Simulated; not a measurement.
Reactions of C₃H₇ClZn (`C[CH](C)[Zn][Cl]`).

Isolated molecules relaxed with PBE0-D4/def2-TZVP; ΔE leaves out vibrations. CCSD(T)/CBS is the MP2 limit (def2-TZVPP, def2-QZVPP) plus CCSD(T) − MP2 in def2-TZVPP, frozen cores. This one scheme is used for every species, atoms too. For atomizations the MP2-based limit and the directly extrapolated one differ by several kJ/mol either way, and by 10 to 25 for some Ge, Se and Sn compounds, so smaller differences from it don't rank the levels. DFT in def2-TZVPP. B3LYP here is the variant with VWN-RPA as its local correlation; programs differ in this. Open shells (•) are unrestricted, without spin–orbit coupling. Spin–orbit coupling would lower the free atoms: a little for C, Cl. Scalar relativity is left out up to krypton. One conformer a species, not always the lowest.

```json
{"reaction": "`C[CH](C)[Zn][Cl]` + H₂ → `C[CH2][Zn][Cl]` + CH₄", "PBE-D4 (kJ/mol)": "-73", "B3LYP-D4 (kJ/mol)": "-79", "ωB97X-V (kJ/mol)": "-78", "r2SCAN-D4 (kJ/mol)": "-77", "CCSD(T)/CBS(def2) (kJ/mol)": "-75"}
{"reaction": "`C[CH](C)[Zn][Cl]` + `C[S][Zn][OH]` → `C[S][Zn][Cl]` + `C[CH](C)[Zn][OH]`", "PBE-D4 (kJ/mol)": "4", "B3LYP-D4 (kJ/mol)": "4", "ωB97X-V (kJ/mol)": "4", "r2SCAN-D4 (kJ/mol)": "4", "CCSD(T)/CBS(def2) (kJ/mol)": "3"}
{"reaction": "`C[CH](C)[Zn][Cl]` → 3 C• + Cl• + 7 H• + Zn (atom)", "PBE-D4 (kJ/mol)": "4329", "B3LYP-D4 (kJ/mol)": "4239", "ωB97X-V (kJ/mol)": "4276", "r2SCAN-D4 (kJ/mol)": "4290", "CCSD(T)/CBS(def2) (kJ/mol)": "4262"}
{"reaction": "`C[CH](C)[Zn][Cl]` + `CNC` → `C[N](C)[Zn][Cl]` + `CCC`", "PBE-D4 (kJ/mol)": "-22", "B3LYP-D4 (kJ/mol)": "-28", "ωB97X-V (kJ/mol)": "-32", "r2SCAN-D4 (kJ/mol)": "-29", "CCSD(T)/CBS(def2) (kJ/mol)": "-31"}
{"reaction": "`C[CH](C)[Zn][Cl]` + H₂O → `C[CH](C)[Zn][OH]` + HCl", "PBE-D4 (kJ/mol)": "94", "B3LYP-D4 (kJ/mol)": "99", "ωB97X-V (kJ/mol)": "99", "r2SCAN-D4 (kJ/mol)": "99", "CCSD(T)/CBS(def2) (kJ/mol)": "102"}
{"reaction": "`C[CH](C)[Zn][Cl]` + CH₃SH → `C[S][Zn][CH](C)C` + HCl", "PBE-D4 (kJ/mol)": "55", "B3LYP-D4 (kJ/mol)": "62", "ωB97X-V (kJ/mol)": "65", "r2SCAN-D4 (kJ/mol)": "61", "CCSD(T)/CBS(def2) (kJ/mol)": "61"}
{"reaction": "`C[CH](C)[Zn][Cl]` + HCl → `[Cl][Zn][Cl]` + `CCC`", "PBE-D4 (kJ/mol)": "-138", "B3LYP-D4 (kJ/mol)": "-150", "ωB97X-V (kJ/mol)": "-158", "r2SCAN-D4 (kJ/mol)": "-152", "CCSD(T)/CBS(def2) (kJ/mol)": "-158"}
{"reaction": "`C[CH](C)[Zn][Cl]` + `B1C[SiH2]1` → `CC1B[SiH2]1` + `C[CH2][Zn][Cl]`", "PBE-D4 (kJ/mol)": "-11", "B3LYP-D4 (kJ/mol)": "-10", "ωB97X-V (kJ/mol)": "-8", "r2SCAN-D4 (kJ/mol)": "-9", "CCSD(T)/CBS(def2) (kJ/mol)": "-9"}
{"reaction": "`C[CH](C)[Zn][Cl]` + H–F → `[F][Zn][Cl]` + `CCC`", "PBE-D4 (kJ/mol)": "-77", "B3LYP-D4 (kJ/mol)": "-89", "ωB97X-V (kJ/mol)": "-97", "r2SCAN-D4 (kJ/mol)": "-89", "CCSD(T)/CBS(def2) (kJ/mol)": "-91"}
{"reaction": "`C[CH](C)[Zn][Cl]` + NH₃ → `C[CH](C)[Zn][NH2]` + HCl", "PBE-D4 (kJ/mol)": "127", "B3LYP-D4 (kJ/mol)": "133", "ωB97X-V (kJ/mol)": "133", "r2SCAN-D4 (kJ/mol)": "133", "CCSD(T)/CBS(def2) (kJ/mol)": "133"}
```

Largest T1 diagnostic: 0.017, for Zn (atom).

Wall-clock times of runs on species here (2 to 16 atoms): CCSD(T)/def2-TZVPP single point (11 runs), 0.1 s to 8.8 min each on 2 to 4 threads; PBE-D4/def2-TZVPP single point (21 runs), 0.1 to 4.5 s each on 2 to 8 threads, plus one NVIDIA H100 GPU for one of the runs; B3LYP-D4/def2-TZVPP single point (21 runs), 0.1 to 9.5 s each on 2 to 8 threads, plus one NVIDIA H100 GPU for one of the runs; r2SCAN-D4/def2-TZVPP single point (21 runs), 0.2 to 9 s each on 2 to 8 threads, plus one NVIDIA H100 GPU for one of the runs; PBE0-D4/def2-TZVP relaxation (21 runs), 0.15 to 75 s each on 2 to 8 threads, plus one NVIDIA H100 GPU for one of the runs; PBE0-D4/def2-TZVP vibrational analysis (20 runs), 0.15 s to 5.4 min each on 2 to 8 threads, plus one NVIDIA H100 GPU for one of the runs. They ran on various AMD EPYC, Arm Neoverse and Intel Xeon processors (where recorded). Some hosts and some GPUs were shared with other jobs. The program was a development build.
